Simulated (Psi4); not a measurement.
Someone meant to run M06-2X/cc-pVDZ run with Psi4 on C$_{2}$H$_{8}$Si, charge -1, doublet, geometry from GFN2-xTB (a state made from the parent by changing its charge; the spin is typed, not shown lowest) (a gas-phase anion, which may not be bound at this level).

Input for Psi4:
```
memory 2 GB

molecule mol {
-1 2
Si
C  1 1.919968
C  1 1.919968 2 115.421124
H  1 1.588988 3 93.376917 2 95.357937
H  1 1.588280 4 167.469061 2 122.131382
H  2 1.090694 1 113.027445 5 35.558883
H  2 1.090603 6 106.856794 1 120.292972
H  2 1.090608 7 106.860360 6 -114.701392
H  3 1.090603 1 109.320324 5 83.316574
H  3 1.090694 9 106.856795 1 122.639815
H  3 1.090608 9 106.860360 10 114.701392
}

set basis cc-pvdz
set reference uks
set scf_type dff

energy('m06-2x')
print_variables()
```

It wrote (shortened):

```
Traceback (most recent call last):
  File "psi4", line 375, in <module>
  File "<string>", line 32, in <module>

RuntimeError:
Fatal Error: DFF is not a valid choice
The most recent 5 function calls were:

psi::PsiException::PsiException(std::__cxx11::basic_string<char, std::char_traits<char>, std::allocator<char> >, char const*, int)
psi::Data::assign(std::__cxx11::basic_string<char, std::char_traits<char>, std::allocator<char> >)
psi::Options::set_global_str(std::__cxx11::basic_string<char, std::char_traits<char>, std::allocator<char> > const&, std::__cxx11::basic_string<char, std::char_traits<char>, std::allocator<char> > const&)

Printing out the relevant lines from the Psithon --> Python processed input file:
    H  3 1.090608 9 106.860360 10 114.701392
    ""","mol")
    core.IO.set_default_namespace("mol")
    core.set_global_option("BASIS", "cc-pvdz")
    core.set_global_option("REFERENCE", "uks")
--> core.set_global_option("SCF_TYPE", "dff")
    energy('m06-2x')
    print_variables()

!----------------------------------------------------------------------------------!
!                                                                                  !
! Fatal Error: DFF is not a valid choice                                           !
! The most recent 5 function calls were:                                           !
! psi::PsiException::PsiException(std::__cxx11::basic_string<char,                 !
!     std::char_traits<char>, std::allocator<char> >, char const*, int)            !
! psi::Data::assign(std::__cxx11::basic_string<char, std::char_traits<char>,       !
!     std::allocator<char> >)                                                      !
! psi::Options::set_global_str(std::__cxx11::basic_string<char,                    !
!     std::char_traits<char>, std::allocator<char> > const&,                       !
!     std::__cxx11::basic_string<char, std::char_traits<char>,                     !
!     std::allocator<char> > const&)                                               !
!                                                                                  !
!----------------------------------------------------------------------------------!
```

Q: Find the mistake and give the fix.

A: scf_type has a value that isn't offered. The program stops before any SCF cycle: `Fatal Error: DFF is not a valid choice`. Mend: df, pk, direct or cd, or the default.
```diff
 set reference uks
-set scf_type dff
```
The mended run converges to -370.36637 Eh.
